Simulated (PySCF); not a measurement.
Several molecules and their computed UV-vis stick spectra, shuffled. Method: TDDFT B3LYP/def2-SVPD, vertical, gas phase, core orbitals frozen in the response in PySCF 2.14.0, density-fitted response routines. Geometries: PBE0-D3(BJ)/def2-SVP; one conformer of each isolated species. Triplets are in the Tamm–Dancoff approximation. Relativistic effects are left out although some hold elements past zinc.

A. `[O]=[Ti]([Cl])[Cl]`
B. `CC[C@H](N)CN`
C. `COc1ccs[c]1[GaH2]`
D. `C=Nc1ccccc1C`
E. `c1cnncn1`

Lowest singlet levels (six at most, fewer where fewer were computed) with oscillator strengths:

1. 302 nm (f 0.078); 267 nm (f 0.004); 234 nm (f 0.090); 229 nm (f 0.081); 213 nm (f 0.020); 200 nm (f 0.015)
2. 417 nm (f 0.004); 332 nm (f 0.000); 237 nm (f 0.000); 221 nm (f 0.000); 216 nm (f 0.069); 208 nm (f 0.004); T1 2.28 eV
3. 326 nm (f 0.109); 269 nm (f 0.108); 239 nm (f 0.000); 238 nm (f 0.066); 228 nm (f 0.003); 225 nm (f 0.009); T1 2.95 eV
4. 212 nm (f 0.003); 198 nm (f 0.037); 189 nm (f 0.005); 188 nm (f 0.015); 178 nm (f 0.003); 176 nm (f 0.001); T1 5.64 eV
5. 356 nm (f 0.002); 328 nm (f 0.001); 326 nm (f 0.000); 305 nm (f 0.000); 305 nm (f 0.016); 301 nm (f 0.000); T1 3.43 eV

Question: Which spectrum belongs to which structure?

Answer: 1 = D, 2 = E, 3 = C, 4 = B, 5 = A.
- A: S1 at 3.48 eV, HOMO→LUMO (97%); for S1 the Löwdin share of titanium is at most 2% in HOMO and 84% in LUMO (ligand-to-metal charge transfer by this measure); HOMO -9.17 and LUMO -4.45 eV.
- B: S1 at 5.84 eV, HOMO→LUMO (93%); Löwdin shares by element: HOMO nitrogen 59%, carbon 16% or more (atoms not listed hold the other 25%); LUMO carbon 22% or more, hydrogen 15% or more (atoms not listed hold the other 63%); HOMO -6.42 and LUMO 0.36 eV.
- C: S1 at 3.80 eV, HOMO→LUMO (97%); Löwdin shares by element: HOMO carbon 38% or more, oxygen 19%, sulfur 17% (atoms not listed hold the other 26%); LUMO gallium 44%, carbon 29% or more (atoms not listed hold the other 27%); HOMO -6.15 and LUMO -1.82 eV; point group Cs, 1 of its 6 listed states under f = 0.0005.
- D: S1 at 4.10 eV, HOMO→LUMO (84%), HOMO-2→LUMO (11%); Löwdin shares by element: HOMO carbon 44% or more, nitrogen 20% (atoms not listed hold the other 36%); LUMO carbon 45% or more, nitrogen 24% (atoms not listed hold the other 31%); HOMO -6.37 and LUMO -1.41 eV.
- E: S1 at 2.97 eV, HOMO→LUMO (100%); Löwdin shares by element: HOMO nitrogen 78%, carbon 7% or more; LUMO nitrogen 65%, carbon 18% or more (atoms not listed hold the other 17%); HOMO -6.86 and LUMO -2.50 eV; point group Cs, 3 of its 6 listed states under f = 0.0005.

Timing: 5 timed runs behind this (TDDFT B3LYP/def2-SVPD; inputs of 4 to 18 atoms) took 6.5 s to 4.3 min of wall time each (median 76 s), on one thread of Arm Neoverse N1 (where recorded). Some hosts were shared with other jobs, which can slow a run.
